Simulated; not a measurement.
A nudged elastic band was laid between two geometries of AlFH5NO2 (10 atoms, charge 0, multiplicity 1).

All numbers below come from RKS BLYP-D4/def2-SVP.

```json
{"movable images": "5", "climbing image": "yes", "spring": "5.0 eV/Å²", "optimiser": "quadratic models (default)", "start path": "through a guess of the saddle point", "force threshold": "0.05 eV/Å", "iteration limit": "60", "end points": "relaxed"}
```

Image 0:

```xyz
10
Properties=species:S:1:pos:R:3
Al -0.187 0.115 0.441
O -0.534 -0.417 2.062
H -0.230 -1.277 2.390
F 1.310 -0.375 -0.195
O -1.474 0.388 -0.698
H -1.922 -0.346 -1.145
N 0.082 2.086 0.831
H 1.017 2.442 0.586
H -0.622 2.622 0.302
H -0.070 2.241 1.839
```

Image 6:

```xyz
10
Properties=species:S:1:pos:R:3
Al -0.028 0.401 0.109
O -0.094 -0.059 2.046
H -0.986 -0.369 2.311
F 1.340 -0.340 -0.544
O -1.616 -0.052 -0.403
H -1.774 -0.643 -1.157
N 0.142 2.137 0.736
H 1.048 2.617 0.674
H -0.585 2.822 0.500
H -0.080 0.964 2.141
```

(1) Which bonds break or form, and what moves?

(2) Give the energies along the band, and the barrier.

(3) What is the geometry of the highest image?

(4) What are the harmonic wavenumbers there?

The band took 19 iterations and roughly 2.7 core-minutes.

## Answers

(1) Bonds broken: N7–H10. Bonds formed: O2–H10.

(2) The run converged. The highest image is number 5 of 0 to 6, 0.87 eV above the first end and 0.03 eV above the last; the last end lies 0.84 eV above the first. A vibrational analysis at the climbing image gives one clearly imaginary mode, 572i cm⁻¹: a first-order saddle point. The orbitals stay closed-shell, which can raise the energy where a bond breaks towards radicals; this wasn't checked here.

| image | path coordinate (Å) | energy (eV) | N7–H10 (Å) | O2–H10 (Å) |
| --- | --- | --- | --- | --- |
| 0 | 0.00 | 0.00 | 1.03 | 2.71 |
| 1 | 0.50 | 0.00 | 1.03 | 2.61 |
| 2 | 1.00 | 0.02 | 1.03 | 2.38 |
| 3 | 1.50 | 0.10 | 1.04 | 2.10 |
| 4 | 2.01 | 0.34 | 1.09 | 1.67 |
| 5 | 2.51 | 0.87 | 1.49 | 1.14 |
| 6 | 2.91 | 0.84 | 1.84 | 1.03 |

(3) 
```xyz
10
Properties=species:S:1:pos:R:3
Al -0.062 0.308 0.131
O -0.091 -0.013 2.029
H -0.919 -0.329 2.440
F 1.324 -0.362 -0.556
O -1.630 -0.042 -0.494
H -1.767 -0.602 -1.275
N 0.132 2.074 0.813
H 1.035 2.559 0.750
H -0.608 2.762 0.628
H -0.045 1.124 1.947
```

(4) 572i, 106, 184, 205, 212, 272, 338, 448, 463, 588, 629, 649, 680, 706, 808, 869, 905, 1443, 1501, 1901, 3418, 3498, 3696, 3787 cm⁻¹.

Time of the run: 84 s on 2 threads of Intel(R) Xeon(R) 6975P-C (Granite Rapids) (shared host), peak memory 0.16 GiB.
